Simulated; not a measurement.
Mg(CCH)2 (C₄H₂Mg). Total charge 0; singlet. Geometry PBE-D4/def2-SVP, basis def2-TZVP.

Cartesian coordinates in Å:
```
Mg -0.003 0.003 0.005
C -1.561 0.517 -1.184
C -2.508 0.831 -1.913
H -3.339 1.107 -2.552
C 1.558 -0.514 1.189
C 2.509 -0.833 1.912
H 3.344 -1.111 2.544
```

```csv
run,HOMO (eV),LUMO (eV)
A,-7.69,-0.80
B,-6.73,-1.22
C,-7.17,-0.97
D,-7.83,-0.61
E,-9.05,0.01
F,-6.53,-1.55
```

Question: The runs used CAM-B3LYP, PBE, PBE0, r2SCAN, r2SCAN0, r2SCANh. Estimate which is which.

Answer: A PBE0 (25 % exact exchange); B r2SCAN (0 % exact exchange); C r2SCANh (10 % exact exchange); D r2SCAN0 (25 % exact exchange); E CAM-B3LYP (range-separated); F PBE (0 % exact exchange). Exact exchange lowers occupied and raises empty levels; among semilocal functionals meta-GGAs tend to open the gap a little, and such runs are hard to tell apart. The gap grows from 4.98 eV (PBE) to 9.05 eV (CAM-B3LYP).

Run times: 6 timed runs behind this (inputs of 7 atoms) took 0.9 to 1.9 s of wall time each (median 1.7 s), on 4 threads of AMD EPYC 7R43. Of these: PBE-D4/def2-TZVP single point, 0.9 s. The hosts were shared, so the times are rough. The program was a development build.
